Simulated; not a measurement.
Species: Md49+. Configuration: [Kr] 4d10 4f6.

Calculated with a radial shooting solver on a logarithmic mesh with Libxc functionals: scalar-relativistic Kohn-Sham, PBE, spin-unpolarised, spherical densities, point nucleus.

Energy parts (hartree):
part                       energy
total                 -34092.0394
kinetic                42504.1922
electron-nucleus      -83926.4326
Hartree                 7798.1470
exchange-correlation    -467.9459

Orbitals (lengths in bohr, moments of r in powers of bohr; r(90%) holds 90 % of the orbital's charge):
orbital  occ.  eigenvalue (hartree)      <r>  r(90%)       <r^4>
1s          2             -5473.233  0.01176  0.0221   1.158e-07
2s          2             -1127.862  0.04937  0.0775  0.00001509
2p          6             -915.9746  0.04750  0.0779  0.00001544
3s          2             -352.1938   0.1273   0.187   0.0005213
3p          6             -294.4514   0.1338   0.200   0.0006722
3d         10             -252.5083   0.1222   0.188   0.0005207
4s          2             -147.2332   0.2645   0.376    0.008729
4p          6             -127.3730   0.2850   0.408     0.01203
4d         10             -110.9507   0.2877   0.420     0.01322
4f          6             -95.80161   0.2671   0.399     0.01042
5s          0             -79.30503   0.4740   0.658     0.08432
5p          0             -71.01376   0.5097   0.710      0.1140

The highest occupied level is 4f at -2606.9 eV. Summed over all electrons, <r^2> = 2.502 bohr^2, which gives a Langevin (diamagnetic) susceptibility term of -1.98 x 10^-6 cm^3/mol.

Run time: the calculation behind this needed 0.14 s on one thread (processor not recorded).
